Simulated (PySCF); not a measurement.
propene (C₃H₆), singlet, at a GFN2-xTB geometry; HF/6-31+G*, IEF-PCM(tetrahydrofuran) (PySCF).

PySCF was given this input:
```python
from pyscf import gto, scf, solvent

mol = gto.M(
    atom='''
C     1.279892    0.123522    0.009191
C     0.008252    0.474861    0.009243
H     1.580863   -0.911474   -0.009262
H     2.074598    0.849719    0.027481
H    -0.266597    1.522093    0.028072
C    -1.135740   -0.482434   -0.015379
H    -0.783764   -1.510907   -0.033434
H    -1.764433   -0.339590    0.863349
H    -1.755096   -0.305534   -0.894541
''',
    basis='6-31+g*',
    charge=0,
    spin=0,
    verbose=4,
)

mf = scf.RHF(mol)
mf = mf.PCM()
mf.with_solvent.method = 'IEF-PCM'
mf.with_solvent.eps = 7.4257
mf.with_solvent.vdw_scale = 1.1
mf.kernel()
```

Output, abridged:

```
PySCF version 2.14.0

[INPUT] verbose = 4
[INPUT] num. atoms = 9
[INPUT] num. electrons = 24
[INPUT] charge = 0
[INPUT] spin (= nelec alpha-beta = 2S) = 0
[INPUT] symmetry False subgroup None
[INPUT] Mole.unit = angstrom
[INPUT] Symbol           X                Y                Z      unit          X                Y                Z       unit  Magmom
[INPUT]  1 C      1.279892000000   0.123522000000   0.009191000000 AA    2.418645349022   0.233422750359   0.017368472811 Bohr   0.0
[INPUT]  2 C      0.008252000000   0.474861000000   0.009243000000 AA    0.015594019980   0.897357237237   0.017466738569 Bohr   0.0
[INPUT]  3 H      1.580863000000  -0.911474000000  -0.009262000000 AA    2.987398110458  -1.722436229662  -0.017502643366 Bohr   0.0
[INPUT]  4 H      2.074598000000   0.849719000000   0.027481000000 AA    3.920422038570   1.605736192839   0.051931563629 Bohr   0.0
[INPUT]  5 H     -0.266597000000   1.522093000000   0.028072000000 AA   -0.503795315631   2.876338906118   0.053048391769 Bohr   0.0
[INPUT]  6 C     -1.135740000000  -0.482434000000  -0.015379000000 AA   -2.146237548714  -0.911668133178  -0.029062098070 Bohr   0.0
[INPUT]  7 H     -0.783764000000  -1.510907000000  -0.033434000000 AA   -1.481099306294  -2.855200429688  -0.063181103249 Bohr   0.0
[INPUT]  8 H     -1.764433000000  -0.339590000000   0.863349000000 AA   -3.334295135145  -0.641732094641   1.631493159917 Bohr   0.0
[INPUT]  9 H     -1.755096000000  -0.305534000000  -0.894541000000 AA   -3.316650762320  -0.577375581743  -1.690437497195 Bohr   0.0

nuclear repulsion = 71.2485601598988
number of shells = 36
number of NR pGTOs = 117
number of NR cGTOs = 66
basis = 6-31+g*
ecp = {}

******** <class 'pyscf.solvent._attach_solvent.PCMRHF'> ********
method = PCMRHF
initial guess = minao
damping factor = 0
level_shift factor = 0
DIIS = <class 'pyscf.scf.diis.CDIIS'>
diis_start_cycle = 1
diis_space = 8
diis_damp = 0
SCF conv_tol = 1e-09
SCF conv_tol_grad = None
SCF max_cycles = 50
direct_scf = True
direct_scf_tol = 1e-13
******** <class 'pyscf.solvent.pcm.PCM'> (In testing) ********

WARN: PCM is an experimental feature. It is still in testing.
Features and APIs may be changed in the future.

lebedev_order = 29 (302 grids per sphere)
eps = 7.4257
frozen = False
Set gradient conv threshold to 3.16228e-05
Initial guess from minao.
PCM E_diel = -0.000583176865274721
Solvent Energy = -0.000583176865274721
init E= -117.471230844232
  HOMO = -0.25552282202983  LUMO = 0.060351215181631  gap/eV = 8.59537
PCM E_diel = -0.00324467514708346
Solvent Energy = -0.00324467514708346
cycle= 1 E= -117.046711803798  delta_E= 0.425  |g|= 0.277  |ddm|= 2.38
  HOMO = -0.370240883520321  LUMO = 0.0916073659460506  gap/eV = 12.56753
PCM E_diel = -0.00304367644978329
Solvent Energy = -0.00304367644978329
cycle= 2 E= -117.075062645255  delta_E= -0.0284  |g|= 0.0765  |ddm|= 0.388
  HOMO = -0.357475588543005  LUMO = 0.0928856772549445  gap/eV = 12.25495
PCM E_diel = -0.00302325041370835
Solvent Energy = -0.00302325041370835
cycle= 3 E= -117.077267806932  delta_E= -0.00221  |g|= 0.0281  |ddm|= 0.147
  HOMO = -0.359960266306056  LUMO = 0.0926602824014449  gap/eV = 12.31643
PCM E_diel = -0.00303067392525957
Solvent Energy = -0.00303067392525957
cycle= 4 E= -117.077500894564  delta_E= -0.000233  |g|= 0.00415  |ddm|= 0.0379
  HOMO = -0.360220391367692  LUMO = 0.0925799205294182  gap/eV = 12.32132
PCM E_diel = -0.00305654460323211
Solvent Energy = -0.00305654460323211
cycle= 5 E= -117.077510502279  delta_E= -9.61e-06  |g|= 0.00123  |ddm|= 0.0111
  HOMO = -0.359893947707803  LUMO = 0.0925849858436196  gap/eV = 12.31258
PCM E_diel = -0.00306180003254345
Solvent Energy = -0.00306180003254345
cycle= 6 E= -117.077511588334  delta_E= -1.09e-06  |g|= 0.000396  |ddm|= 0.0035
  HOMO = -0.359881282418262  LUMO = 0.0925785451201393  gap/eV = 12.31206
PCM E_diel = -0.0030662932395574
Solvent Energy = -0.0030662932395574
cycle= 7 E= -117.07751170052  delta_E= -1.12e-07  |g|= 7.63e-05  |ddm|= 0.00134
  HOMO = -0.359863863426747  LUMO = 0.0925778027897475  gap/eV = 12.31156
PCM E_diel = -0.00306722117308769
Solvent Energy = -0.00306722117308769
cycle= 8 E= -117.077511705826  delta_E= -5.31e-09  |g|= 1.26e-05  |ddm|= 0.000354
  HOMO = -0.359861050426439  LUMO = 0.0925777930214613  gap/eV = 12.31149
PCM E_diel = -0.00306727653234323
Solvent Energy = -0.00306727653234323
cycle= 9 E= -117.077511705944  delta_E= -1.18e-10  |g|= 4.62e-06  |ddm|= 6.55e-05
  HOMO = -0.359861705770886  LUMO = 0.0925777964387411  gap/eV = 12.31151
PCM E_diel = -0.00306728415841323
Solvent Energy = -0.00306728415841323
Extra cycle  E= -117.077511705958  delta_E= -1.35e-11  |g|= 2.05e-06  |ddm|= 1.48e-05
converged SCF energy = -117.077511705958
```
